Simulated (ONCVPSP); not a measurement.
## PBE ONCV dataset for Mn (Z = 25), fully relativistic all-electron reference.

ONCVPSP 4.0.1 input, shortened (lines: element, Z, core and valence counts, functional; n l f; lmax; l rc ep ncon nbas qcut; lloc lpopt rc5 dvloc0; l nproj debl; icmod fcfact rcfact), PBE, fully relativistic:

```
  Mn 25.00    5    2        4      upf
    1    0    2.00
    2    0    2.00
    2    1    6.00
    3    0    2.00
    3    1    6.00
    3    2    5.50
    4    0    1.50
    2
    0    2.55    0.00    3    7    2.70
    1    2.50    0.22    3    6    3.70
    2    1.80    0.00    3    8    6.80
    4    5    1.40    4.00
    0    2    2.30
    1    1    1.20
    2    2    3.40
    3    1.50    1.05
```

Open shells are filled in proportion to 2j + 1.

In the p channel the program set the typed energies aside and used 0.050 Ha (j = l + 1/2; the other j can differ).

Results:

```json
{
 "Cutoffs needed": "22 Ha and 75 Ha (the cutoffs (Ha) at which the residual kinetic energy of the hardest occupied pseudo-wave falls to 1 and 0.1 mHa per electron) The cutoffs count occupied waves only; projector 2 of the d channel, the hardest unoccupied one, needs 72 Ha at the loose tolerance.",
 "Ghost test": "no bound ghost flagged; GHOST(+) flagged for s at 75.8 eV",
 "Largest excitation error": "+230 meV (all-electron minus pseudo) for 3d4 4s0, out of 4 test configurations",
 "rms error of d²Exc/dni dnj": "11.93 mHa without and 10.46 mHa with the model core"
}
```

Generation and tests took about 5.1 s on one core of a shared server CPU.
